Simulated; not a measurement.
Program: an electronic-structure code. Geometries: PBE0-D4/def2-TZVP. ΔE: electronic, gas phase. CCSD(T)/CBS is the MP2 limit (def2-TZVPP, def2-QZVPP) plus CCSD(T) − MP2 in def2-TZVPP, frozen cores. This one scheme is used for every species. DFT in def2-TZVPP. One conformer a species, not always the lowest.

Consider the formal hydrolysis of the Si–C bond: `CC[SiH](C)F` + H₂O → `CC[SiH](O)F` + CH₄.

```
  level  ΔE (kJ/mol)
 PBE-D4       -104.5
ωB97M-V       -112.9
   PBE0       -108.7
  BHLYP       -123.1
```

(1) What does CCSD(T)/CBS give? (An estimate is asked.)

(2) What do rigid-rotor, harmonic-oscillator terms from PBE0-D4/def2-TZVP frequencies (298.15 K, 1 bar) make of the CCSD(T)/CBS value? (An estimate is asked.)

Largest T1 diagnostic among the species: 0.011.

Results:

(1) The calculation gave: -110.0 kJ/mol. The listed levels differ from it by 5.5, -2.9, 1.3, -13.1 kJ/mol.

(2) Computed: ΔZPE = +2.5 kJ/mol, ΔH = -108.7 kJ/mol, ΔS = -12 J/(mol·K), ΔG = -105.2 kJ/mol.

Leaving LDA and LC-ωPBE aside and taking each functional with its dispersion term where it has one, the values, not all of them listed here, spread over 17.5 kJ/mol, from BHLYP-D4 to revPBE-D4. In def2-TZVPP, CCSD(T) changes the Hartree–Fock value by +16.0 kJ/mol (the triples alone add +1.5 kJ/mol) and MP2 changes it by +14.9 kJ/mol.

CCSD(T)/CBS has its own doubt, a few kJ/mol and more with outer-core shells, so smaller differences from it don't rank the levels.

Wall-clock times of runs on species here (3 to 14 atoms): revPBE-D4/def2-TZVPP single point (4 runs), 0.2 to 2.1 s each; PBE0-D4/def2-TZVP vibrational analysis (4 runs), 0.8 s to 2.9 min each. They ran on 2 to 4 threads of AMD EPYC 9R45 or Arm Neoverse V1 (where recorded). Some hosts were shared with other jobs. The program was a development build.
